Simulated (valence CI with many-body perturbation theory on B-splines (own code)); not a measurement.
Level structure of Rf XXIV

Computed by configuration interaction combined with many-body perturbation theory (CI+MBPT): three valence electrons over a frozen Dirac-Fock core [Xe] 4f14 5d10, radial functions for each j: 8 s, 8 p, 9 d, 9 f, 6 g, 3 h, 2 i, with the one-electron correlation potential Σ1, the two-electron term Σ2, the three-electron term Σ3, Breit, model QED; selected CI, second order for the rest (own B-spline code, finite nucleus).

No measured levels were compared; by estimate terms of the open shell hold to a few per cent of their energy, and close levels can change places; configurations with another count of f electrons can be misplaced by thousands of cm⁻¹. Core correlation moves these levels by up to 13000 cm⁻¹, and in measured spectra 5 to 20 % of such shifts remained as error; rates that hang on mixing are uncertain with them. The start configuration was taken from a lighter ion of the sequence.

Levels 46 to 65 of 65, with energies above the lowest level, (5f5/2 6s^2) J=5/2. "Leading %" is the weight of the configuration and term that name the level; weights of strongly mixed levels are sums over their largest components and can fall short. In the jj column 3d3/2^4 stands for four electrons in 3d with j = 3/2.

```csv
No.,Configuration,Term,J,E (eV),Leading %,Second component,Leading jj
46,5f3,2L°,15/2,28.081,50,50 % 5f3 4I°,5f5/2 5f7/2^2 (64 %)
47,5f3,2H°,11/2,28.341,72,13 % 5f3 2I°,5f5/2 5f7/2^2 (83 %)
48,5f3,2D°,3/2,28.515,33,32 % 5f3 4S°,5f5/2 5f7/2^2 (92 %)
49,6s2.6p,2P°,1/2,28.855,99,,6s^2 6p1/2 (99 %)
50,5f3,2D°,5/2,29.342,72,17 % 5f3 4F°,5f5/2 5f7/2^2 (95 %)
51,5f3,2H°,9/2,29.719,54,23 % 5f3 4G°,5f5/2 5f7/2^2 (80 %)
52,5f3,4D°,7/2,29.843,79,12 % 5f3 2F°,5f5/2 5f7/2^2 (52 %)
53,5f3,2P°,1/2,30.003,57,42 % 5f3 4D°,5f5/2 5f7/2^2 (97 %)
54,5f3,4G°,11/2,30.010,46,32 % 5f3 2I°,5f5/2 5f7/2^2 (92 %)
55,5f3,2I°,13/2,30.500,88,11 % 5f3 2K°,5f5/2 5f7/2^2 (98 %)
56,5f3,2D°,3/2,30.801,47,35 % 5f3 4D°,5f5/2 5f7/2^2 (93 %)
57,5f3,2L°,17/2,30.923,100,,5f5/2 5f7/2^2 (100 %)
58,5f3,2F°,5/2,31.489,50,32 % 5f3 4D°,5f5/2 5f7/2^2 (96 %)
59,5f3,2K°,15/2,32.368,56,22 % 5f3 2L°,5f7/2^3 (81 %)
60,5f3,2G°,9/2,32.457,66,16 % 5f3 4F°,5f7/2^3 (63 %)
61,5f3,2G°,7/2,33.261,49,41 % 5f3 2F°,5f5/2 5f7/2^2 (47 %)
62,5f3,2F°,7/2,33.797,60,29 % 5f3 2G°,5f5/2 5f7/2^2 (83 %)
63,5f3,2G°,9/2,34.113,69,24 % 5f3 2H°,5f5/2 5f7/2^2 (61 %)
64,5f3,2D°,3/2,34.266,47,35 % 5f3 2P°,5f7/2^3 (95 %)
65,5f3,2H°,11/2,34.343,55,26 % 5f3 4G°,5f7/2^3 (89 %)
```

Where two levels of one J and parity lie close, their mixing, g and order are uncertain.

Run time: the run behind this took 4 min (wall time) on one thread of Intel Xeon Platinum 8259CL (Skylake/Cascade Lake). The host was shared with other jobs, which can slow a run.
